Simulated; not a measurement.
A set of 12 reactions (redistribution), with CCSD(T)/CBS values in kJ/mol:

| reaction | ΔE |
| --- | --- |
| `N[SiH2]CBO` + `CC[BH][GeH3]` → `CCBBO` + `N[SiH2][CH2][GeH3]` | 48.9 |
| `CC(C)[O][ZnH]` + `CB(C)[SiH3]` → `C[B](C)[ZnH]` + `CC(C)O[SiH3]` | -24.4 |
| `C[CH2][In]([OH])[F]` + `CCBS[SiH3]` → `C[CH2][In]([F])[CH2]C` + `OBS[SiH3]` | -69.6 |
| `N[SiH2]CBO` + `BCSCF` → `BCSBO` + `N[SiH2]CCF` | -81.7 |
| `[NH2][Ga]([F])[SiH2]F` + `F[SiH2][O][GeH3]` → `F[SiH2]O[SiH2]F` + `[NH2][Ga]([F])[GeH3]` | -126.1 |
| `F[SiH](F)[SiH2]Cl` + `C[O][Mo](=[O])([Cl])([O]C)[O]C` → `F[SiH](Cl)[SiH2]Cl` + `C[O][Mo](=[O])([F])([O]C)[O]C` | 51.4 |
| `FB[Si](F)(F)F` + `B[CH2][GeH3]` → `BCBF` + `F[Si](F)(F)[GeH3]` | -60.3 |
| `N[SiH2]CBO` + `B[SiH](F)S` → `N[SiH2][SiH](F)S` + `BCBO` | -15.8 |
| `[OH][Mg-]1[O]C=CC=[O+]1` + `[OH][Ti]([OH])([F])[F]` → `[OH][Mg][OH]` + `[OH][Ti-]1([F])([F])[O]C=CC=[O+]1` | 96.3 |
| `C[N](C)[Y]([F])[N](C)C` + `C[Se]BCl` → `C[N](C)[Y]([Cl])[N](C)C` + `C[Se]BF` | -53.1 |
| `[OH][InH][S][SiH2]F` + `O[SiH2]CBr` → `[OH][InH][CH2]Br` + `O[SiH2]S[SiH2]F` | 49.1 |
| `N[SiH2]CBO` + `[NH2][Ge][SH]` → `N[SiH2]CBS` + `[NH2][Ge][OH]` | 59.4 |

Gas-phase electronic energies from the program, PBE0-D4/def2-TZVP geometries. CCSD(T)/CBS adds triple-zeta CCSD(T) − MP2 to the extrapolated MP2 energy (def2 sets, frozen cores). DFT in def2-TZVPP. B3LYP here is the variant with VWN-RPA as its local correlation; programs differ in this. def2 core potentials past Kr. For Br, Ga, Ge, In, Mg, Mo, Se, Ti, Y outer-core shells are correlated without core-valence functions, which leaves a few kJ/mol of doubt a bond. Scalar relativity is left out up to krypton. One conformer a species, not always the lowest. Close contacts that the SMILES don't draw, and that count in the energies: S···B 2.14 Å in `BCSBO`; S···B 2.08 Å in `B[SiH](F)S`; F···In 2.62 Å in `[OH][InH][S][SiH2]F`.

Give the mean, mean absolute and largest difference (level minus CCSD(T)/CBS, kJ/mol) for: PBE-D4, r2SCAN-D4, B3LYP-D4, ωB97X-V, PBE, PBE0, B3LYP, MP2/def2-TZVPP, CCSD/def2-TZVPP, CCSD(T)/def2-TZVPP, HF/def2-QZVPP, MP2/def2-QZVPP, HF/CBS(def2), MP2/CBS(def2). (Best estimate.)

The program gave:
```json
{"level": "PBE-D4", "mean": "1.1", "mean absolute": "9.1", "largest": "-17.5"}
{"level": "r2SCAN-D4", "mean": "-0.5", "mean absolute": "5.7", "largest": "-15.8"}
{"level": "B3LYP-D4", "mean": "-0.8", "mean absolute": "4.7", "largest": "-11.1"}
{"level": "ωB97X-V", "mean": "-0.2", "mean absolute": "4.8", "largest": "-18.6"}
{"level": "PBE", "mean": "1.7", "mean absolute": "9.8", "largest": "-21.7"}
{"level": "PBE0", "mean": "0.5", "mean absolute": "6.9", "largest": "-18.4"}
{"level": "B3LYP", "mean": "0.2", "mean absolute": "6.4", "largest": "-17.8"}
{"level": "MP2/def2-TZVPP", "mean": "0.6", "mean absolute": "4.8", "largest": "14.9"}
{"level": "CCSD/def2-TZVPP", "mean": "-1.0", "mean absolute": "3.3", "largest": "-7.8"}
{"level": "CCSD(T)/def2-TZVPP", "mean": "-0.6", "mean absolute": "2.2", "largest": "-4.6"}
{"level": "HF/def2-QZVPP", "mean": "-1.6", "mean absolute": "15.4", "largest": "-42.0"}
{"level": "MP2/def2-QZVPP", "mean": "1.2", "mean absolute": "4.4", "largest": "16.3"}
{"level": "HF/CBS(def2)", "mean": "-1.6", "mean absolute": "15.4", "largest": "-42.1"}
{"level": "MP2/CBS(def2)", "mean": "1.3", "mean absolute": "4.1", "largest": "16.3"}
```

The largest T1 diagnostic in the set is 0.023, for `[OH][Ti-]1([F])([F])[O]C=CC=[O+]1` (customary mark 0.02).

CCSD(T)/CBS is a level of theory with its own doubt, and the functionals carry their triple-zeta basis error, so these figures describe this set and don't rank the functionals.

Wall-clock times of runs on species here (5 to 20 atoms): PBE-D4/def2-TZVPP single point (45 runs), 0.6 to 7.5 s each on 2 to 4 threads, plus one NVIDIA H100 GPU for 6 of the runs; B3LYP-D4/def2-TZVPP single point (45 runs), 0.85 to 10 s each on 2 to 4 threads, plus one NVIDIA H100 GPU for 6 of the runs; wB97X-V/def2-TZVPP single point (45 runs), 1.9 to 13 s each on 2 to 4 threads, plus one NVIDIA H100 GPU for 6 of the runs; MP2/def2-QZVPP single point (42 runs), 4.4 to 41 s each on 2 to 4 threads, plus one NVIDIA H100 GPU for 6 of the runs; CCSD(T)/def2-QZVPP single point, 85 s on 4 threads; PBE0-D4/def2-TZVP vibrational analysis (31 runs), 14 s to 5.3 min each on 2 to 4 threads, plus one NVIDIA H100 GPU for 3 of the runs. They ran on various AMD EPYC, Arm Neoverse and Intel Xeon processors (where recorded). Some hosts and some GPUs were shared, so the times are rough. The program was a development build.
